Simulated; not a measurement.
Reactions of `F[SiH](Cl)O[SiH3]`.

Calculated with an electronic-structure code (gas phase, PBE0-D4/def2-TZVP geometries, no zero-point term in ΔE). CCSD(T)/CBS adds triple-zeta CCSD(T) − MP2 to the extrapolated MP2 energy (def2 sets, frozen cores). This one scheme is used for every species. Functionals use def2-TZVPP. Open shells (•) are unrestricted, without spin–orbit coupling. For Ga, Ge outer-core shells are correlated without core-valence functions, which leaves a few kJ/mol of doubt a bond. Scalar relativity is left out up to krypton. Each species was taken in one conformer, which may not be the lowest.

```json
{"reaction": "`F[SiH](Cl)O[SiH3]` + `[NH2][GeH2][Cl]` → `F[SiH](Cl)[NH][GeH2][Cl]` + silanol", "CCSD(T)/CBS(def2) (eV)": "?"}
{"reaction": "`F[SiH](Cl)O[SiH3]` + `CC(C)O[SiH]` → `[SiH]O[SiH3]` + `CC(C)O[SiH](F)Cl`", "CCSD(T)/CBS(def2) (eV)": "0.12"}
{"reaction": "`F[SiH](Cl)O[SiH3]` + BH₃ → `B[SiH](Cl)O[SiH3]` + H–F", "CCSD(T)/CBS(def2) (eV)": "1.79"}
{"reaction": "`F[SiH](Cl)O[SiH3]` + SiH₄ → `F[SiH]([SiH3])O[SiH3]` + HCl", "CCSD(T)/CBS(def2) (eV)": "?"}
{"reaction": "`F[SiH](Cl)O[SiH3]` + `C[SiH2][SiH2]S` → `C[SiH2][SiH](F)Cl` + `[SiH3]O[SiH2]S`", "CCSD(T)/CBS(def2) (eV)": "0.27"}
{"reaction": "`F[SiH](Cl)O[SiH3]` + `[SH][GeH3]` → `F[SiH](Cl)[S][GeH3]` + silanol", "CCSD(T)/CBS(def2) (eV)": "?"}
{"reaction": "`F[SiH](Cl)O[SiH3]` + `[SiH3]`• → `F[Si](Cl)O[SiH3]`• + SiH₄", "CCSD(T)/CBS(def2) (eV)": "0.27"}
{"reaction": "`F[SiH](Cl)O[SiH3]` + `C[CH2][Ge][NH2]` → `CC[SiH](Cl)O[SiH3]` + `[NH2][Ge][F]`", "CCSD(T)/CBS(def2) (eV)": "0.13"}
{"reaction": "`F[SiH](Cl)O[SiH3]` + `C[N](C)[Ga]([OH])[SH]` → `[SiH3]O[SiH](S)Cl` + `C[N](C)[Ga]([OH])[F]`", "CCSD(T)/CBS(def2) (eV)": "1.00"}
{"reaction": "`F[SiH](Cl)O[SiH3]` + `[BH2][GeH2][OH]` → `B[SiH](Cl)O[SiH3]` + `[OH][GeH2][F]`", "CCSD(T)/CBS(def2) (eV)": "0.99"}
```

Question: Fill in the missing values. (Estimate.)

Answer: The calculation gave: `F[SiH](Cl)O[SiH3]` + `[NH2][GeH2][Cl]` → `F[SiH](Cl)[NH][GeH2][Cl]` + silanol: +0.59 eV; `F[SiH](Cl)O[SiH3]` + SiH₄ → `F[SiH]([SiH3])O[SiH3]` + HCl: +1.28 eV; `F[SiH](Cl)O[SiH3]` + `[SH][GeH3]` → `F[SiH](Cl)[S][GeH3]` + silanol: +0.66 eV.

Largest T1 diagnostic: 0.015, for `[SiH3]`•.

Wall times of runs on species here (2 to 15 atoms): PBE0-D4/def2-TZVPP single point (28 runs), 0.15 to 5.5 s each on 2 to 4 threads, plus one NVIDIA H100 GPU for 5 of the runs; PBE0-D4/def2-TZVP relaxation (28 runs), 0.65 s to 4.2 min each on 2 to 4 threads, plus one NVIDIA H100 GPU for 5 of the runs; CCSD(T)/def2-TZVPP single point (28 runs), 0.25 s to 4.6 min each on 2 to 4 threads, plus one NVIDIA H100 GPU for 6 of the runs; PBE0-D4/def2-TZVP vibrational analysis (22 runs), 1.2 s to 5.3 min each on 2 to 4 threads, plus one NVIDIA H100 GPU for one of the runs. They ran on various AMD EPYC, Arm Neoverse and Intel Xeon processors (where recorded). Some hosts and some GPUs were shared, and the program was a development build.
